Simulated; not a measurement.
`C[N](C)[Zr]([F])([F])[I]` + HI → `[F][Zr]([F])([I])[I]` + `CNC` at 600 K and 1 bar (ligand exchange at a Zr–N bond).

Calculated with an electronic-structure code (gas phase, PBE0-D4/def2-TZVP geometries, no zero-point term in ΔE). CBS: MP2 limit from def2 TZ/QZ plus the TZ coupled-cluster correction, frozen cores. Elements past krypton have def2 core potentials. For I, Zr outer-core shells are correlated without core-valence functions, which leaves a few kJ/mol of doubt a bond. Each species was taken in one conformer, which may not be the lowest.

```tsv
species	CCSD(T)/CBS energy (Eh)	H − E (kJ/mol)	S (J/(mol·K))
`C[N](C)[Zr]([F])([F])[I]`	-678.69901	311.1	583.0
HI	-298.03592	31.6	227.0
`[F][Zr]([F])([I])[I]`	-841.75413	67.5	470.0
`CNC`	-135.00321	284.6	333.5
```

H − E and S are ideal-gas, rigid-rotor, harmonic terms from PBE0-D4/def2-TZVP, for one conformer and one mirror image of each species. 1 Eh = 2625.50 kJ/mol, R = 8.31446 J/(mol·K).

Task: By hand: ΔE, ΔH, ΔS and ΔG.

Result: ΔE = (-841.75413) + (-135.00321) − (-678.69901) − (-298.03592) = -0.02241 Eh = -58.8 kJ/mol. Δ(H − E) = 67.5 + 284.6 − 311.1 − 31.6 = 9.4, so ΔH = -49.4 kJ/mol. ΔS = 470.0 + 333.5 − 583.0 − 227.0 = -6.5 J/(mol·K). ΔG = -49.4 − 600 × (-6.5)/1000 = -45.5 kJ/mol.

Task: By hand: the equilibrium constant, and the temperature at which ΔG would vanish if ΔH and ΔS stayed fixed.

Result: log₁₀ K = −ΔG/(RT ln 10) = 4.0. ΔG = 0 at ΔH/ΔS = 7600 K, far beyond where these terms or the molecules hold.

The number of gas molecules stays the same, so ΔS is small and ΔH decides. A doubt of 5 kJ/mol in ΔE shifts log₁₀ K by 0.4 here. Other conformers and mirror images would add mixing entropy, several J/(mol·K) or more a flexible species. Modes under 60 cm⁻¹, often nearly free rotors, make the harmonic entropy too high. These are equilibria of isolated gas molecules and say nothing of rates. Largest T1 diagnostic: 0.015 (customary marks: 0.02 for closed shells, 0.045 for open ones).

Wall-clock times of runs on species here (2 to 13 atoms): PBE0-D4/def2-TZVP relaxation (4 runs), 2 s to 2.3 min each on 2 to 4 threads, plus one NVIDIA H100 GPU for one of the runs; PBE0-D4/def2-TZVP vibrational analysis (4 runs), 3.6 s to 3.8 min each on 2 to 4 threads, plus one NVIDIA H100 GPU for one of the runs. They ran on AMD EPYC 7R13 or Intel Xeon 6975P-C (where recorded). Some hosts and some GPUs were shared with other jobs. The program was a development build.
